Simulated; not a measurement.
`CN[SiH2]F` → `F[SiH3]` + `C=N` at 500 K and 1 bar (β-hydride elimination).

Isolated molecules relaxed with PBE0-D4/def2-TZVP; ΔE leaves out vibrations. CCSD(T)/CBS is the MP2 limit (def2-TZVPP, def2-QZVPP) plus CCSD(T) − MP2 in def2-TZVPP, frozen cores. This one scheme is used for every species. One conformer a species, not always the lowest.

```json
{"species": "`CN[SiH2]F`", "CCSD(T)/CBS energy (Eh)": "-485.32263", "H − E (kJ/mol)": "236.7", "S (J/(mol·K))": "372.4"}
{"species": "`F[SiH3]`", "CCSD(T)/CBS energy (Eh)": "-390.72345", "H − E (kJ/mol)": "94.1", "S (J/(mol·K))": "267.5"}
{"species": "`C=N`", "CCSD(T)/CBS energy (Eh)": "-94.52360", "H − E (kJ/mol)": "124.2", "S (J/(mol·K))": "249.5"}
```

H − E and S are ideal-gas, rigid-rotor, harmonic terms from PBE0-D4/def2-TZVP, for one conformer and one mirror image of each species. 1 Eh = 2625.50 kJ/mol, R = 8.31446 J/(mol·K).

Task: By hand: ΔE, ΔH, ΔS and ΔG.

Result: ΔE = (-390.72345) + (-94.52360) − (-485.32263) = 0.07558 Eh = 198.4 kJ/mol. Δ(H − E) = 94.1 + 124.2 − 236.7 = -18.4, so ΔH = 180.0 kJ/mol. ΔS = 267.5 + 249.5 − 372.4 = 144.6 J/(mol·K). ΔG = 180.0 − 500 × (144.6)/1000 = 107.7 kJ/mol.

Task: By hand: the equilibrium constant, and the temperature at which ΔG would vanish if ΔH and ΔS stayed fixed.

Result: log₁₀ K = −ΔG/(RT ln 10) = -11.3. ΔG = 0 at ΔH/ΔS = 1245 K.

The number of gas molecules changes by +1, which sets the sign of ΔS. A doubt of 5 kJ/mol in ΔE shifts log₁₀ K by 0.5 here. Other conformers and mirror images would add mixing entropy, several J/(mol·K) or more a flexible species. These are equilibria of isolated gas molecules and say nothing of rates. Largest T1 diagnostic: 0.012 (customary marks: 0.02 for closed shells, 0.045 for open ones).

Wall-clock times of runs on species here (5 to 10 atoms): PBE0-D4/def2-TZVPP single point (3 runs), 0.55 to 3.2 s each; PBE0-D4/def2-TZVP relaxation (3 runs), 2.8 to 42 s each; PBE0-D4/def2-TZVP vibrational analysis (3 runs), 7.5 s to 3.2 min each; MP2/def2-QZVPP single point, 23 s. They ran on 2 threads of AMD EPYC 7R13 (where recorded). Some hosts were shared with other jobs. The program was a development build.
